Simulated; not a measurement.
La4+, 53 electrons, occupied as [Kr] 4d10 5s2 5p5. Calculated with a radial shooting solver on a logarithmic mesh with Libxc functionals: Dirac Kohn-Sham, PBE, spin-unpolarised, spherical densities, point nucleus; open shells are shared between the two j in proportion to 2j + 1.

Normalised radial functions P(r) = r R(r) (large component), r in bohr:

r,5s1/2
0.0008839,0.0308
0.00134,0.0438
0.002031,0.0612
0.003079,0.0835
0.004668,0.1098
0.007075,0.1359
0.01073,0.1513
0.01626,0.1366
0.02465,0.0666
0.03736,-0.0682
0.05664,-0.2135
0.08517,-0.2177
0.1291,0.0463
0.1957,0.3474
0.2967,0.1225
0.4497,-0.4653
0.6817,-0.2655
1.033,0.6756
1.567,0.9318
2.375,0.4000
3.6,0.0543
5.457,0.0015

5s1/2: eigenvalue -74.485 eV, 4 radial nodes at r = 0.0309, 0.122, 0.323, 0.772 bohr, <r> = 1.52 bohr, 90 % of the charge inside 2.16 bohr.

Cost: the calculation behind this took 0.18 s of wall time on one thread of Arm Neoverse N1. The host was shared, so the time is rough.
